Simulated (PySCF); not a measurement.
**Two-dimensional NMR puzzle**

Compound of formula C6H4ClN. Correlations simulated from computed shifts and the bond graph:

HSQC (one-bond C–H):
```
  δH     δC
6.87  126.3
6.54  119.1
2.77   89.7
```

HMBC (two and three bonds, from the bond graph):
```
  δH                         δC
6.87  129.8, 119.1, 110.8, 79.8
6.54        129.8, 126.3, 110.8
2.77                110.8, 79.8
```

Carbons without hydrogens: δ 129.8, 110.8, 79.8.

No solvent model, one computed conformer, no relativistic terms. PBE0/pcSseg-1 with gauge-including orbitals; geometry: GFN2-xTB; PySCF.

Referencing at the same level of theory: TMS for $^{1}$H (σref 31.72) and $^{13}$C (σref 186.93).

Exchangeable hydrogens are left out of these lists.

Problem. Assemble the structure.

Solution. `C#CC1=CNC=C1Cl`.

Structure with atom numbers: `[CH:1]#[C:2][c:3]1[cH:4][nH:5][cH:6][c:7]1[Cl:8]`; H(Xn) means a hydrogen on atom n.

- δC 129.8 is C7, an aromatic carbon bearing chlorine.
- δC 126.3 is C4, an aromatic CH next to a ring nitrogen (δH 6.87).
- δC 119.1 is C6, an aromatic CH next to a ring nitrogen (δH 6.54).
- δC 110.8 is C3, a substituted aromatic carbon.
- δC 89.7 is C1, a terminal alkyne carbon (δH 2.77).
- δC 79.8 is C2, an alkyne carbon.
- HMBC from δH 6.87 reaches the proton-free carbons C7, C3, C2.
- HMBC from δH 6.54 reaches the proton-free carbons C7, C3.
- HMBC from δH 2.77 reaches the proton-free carbons C3, C2.

This is the structure that produced the data.

OH and NH positions are those of a molecule without intermolecular hydrogen bonds; in solution they move with solvent, concentration and temperature, and exchange usually removes their couplings. Carbons that carry Cl, above all several Cl atoms, come out too deshielded, partly because spin–orbit coupling is missing. Shifts are as computed. Against solution values, carbons near 30 ppm lie about +3 ppm off and those near 130 ppm about +5 ppm; carbons on Cl a further +6 ppm. Of 1211 compounds with measured shifts, 218 miss one by over three times the rms of a fit or turn the order of signals round; such compounds aren't used in these exercises.

The PBE0/pcSseg-1 NMR shielding run behind this (12 atoms in its input) took 16 s (wall time) on one thread (processor not recorded).
